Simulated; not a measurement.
C2H5AlN, SMILES `C=[CH][Al-][NH2]` (excited triplet) (charge -1, multiplicity 3). This triplet is an excited state, 1.24 eV above the relaxed singlet at the level frozen-core SC-NEVPT2@CASSCF(2e,2o)/aug-cc-pVTZ.

Cartesian coordinates (Å):
SMILES: C=[CH][Al-][NH2]
```xyz
9

C     -1.7157    -0.0745     0.2619
C     -0.9354     0.6636    -0.5663
Al     1.0048     0.6505    -0.7611
N      2.0262    -0.4961     0.2849
H     -2.8034     0.0148     0.2845
H     -1.2881    -0.8009     0.9504
H     -1.4767     1.3605    -1.2159
H      2.5235    -1.2399    -0.1872
H      2.6648    -0.0780     0.9488
```
Charge -1, spin multiplicity 3.

Q: Give the natural occupations of the active orbitals, the CASSCF energy and the corrected energy for frozen-core SC-NEVPT2@CASSCF(6e,6o)/aug-cc-pVTZ // PBE0-D3(BJ)/def2-TZVPD.

A: 
| Property | Result |
|---|---|
| natural occupations | 1.98, 1.93, 1.00, 1.00, 0.07, 0.02 |
| CASSCF energy | -375.0883 Ha |
| corrected energy | -375.6469 Ha |
